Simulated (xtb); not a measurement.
xtb input:

```bash
xtb mol.xyz --gfn 2 --ohess tight --chrg 0 --uhf 1
```
mol.xyz:
```
15

C      2.39890227     0.37822883    -0.38605673
C      1.18773141    -0.42129676     0.07870733
C     -0.06191358     0.30699984    -0.17335876
C     -1.27989541    -0.52945083     0.29639861
O     -1.21922827    -1.59188325     0.76942915
C     -2.63771161     0.18049114     0.07820659
H      2.44575219     1.29834236     0.13350280
H      2.34047987     0.59797443    -1.49957104
H      3.32105149    -0.20006522    -0.19681131
H      1.20407880    -1.41006528    -0.50077233
H      1.35233579    -0.68288223     1.14408957
H     -0.05753250     1.24667157     0.36704764
H     -2.80301825     0.36794347    -1.02816903
H     -2.71129804     1.07313906     0.63406587
H     -3.40554588    -0.47479618     0.40325473
```

Problem. Which total energy does the run end on?

Solution. -19.28912 Eh (GFN2-xTB).
